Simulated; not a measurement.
CH6GeO2 (`O[CH2][GeH2][OH]`). Charge 0, multiplicity 1.

```xyz
10

O     1.7550    0.6128   -0.7224
C     0.5220   -0.0761   -0.8170
Ge   -0.3432    0.0288    0.9445
O    -1.8970   -0.8518    0.8447
H     2.2169    0.5429   -1.5612
H     0.6538   -1.1348   -1.0734
H    -0.1451    0.3684   -1.5673
H    -0.6105    1.4962    1.3355
H     0.4757   -0.7064    2.0133
H    -2.6277   -0.2800    0.6035
```

Q: List the harmonic frequencies (cm⁻¹, unscaled) at PBE0-D4/def2-TZVP. (Estimate.)

A: The calculation gave: 55, 104, 135, 241, 286, 460, 607, 630, 695, 784, 852, 868, 932, 1080, 1183, 1225, 1365, 1488, 2135, 2176, 3006, 3053, 3856, 3911.

Q: Is this a minimum?

A: Yes, all 24 modes are real.

Q: Give the ideal-gas thermochemistry at 298.15 K and 1 bar (rigid rotor, harmonic oscillator; point group C1, symmetry number 1).

A: Zero-point energy 186.2 kJ/mol; H(298) − E = 207.0 kJ/mol; entropy 347.7 J/(mol·K), of which translation 168.8, rotation 108.0, vibration 70.9; G(298) − E = 103.3 kJ/mol. Modes under 100 cm⁻¹ are hindered rotations or soft bends, so the harmonic entropy is rough.

Q: Rotational constants (cm⁻¹)?

A: 0.4389, 0.08752, 0.07668.

Wall times of runs on this molecule (10 atoms): PBE0-D4/def2-TZVP relaxation, 25 s; PBE0-D4/def2-TZVP vibrational analysis, 94 s. They ran on 4 threads of AMD EPYC 7B13. The hosts were shared with other jobs. The program was a development build.
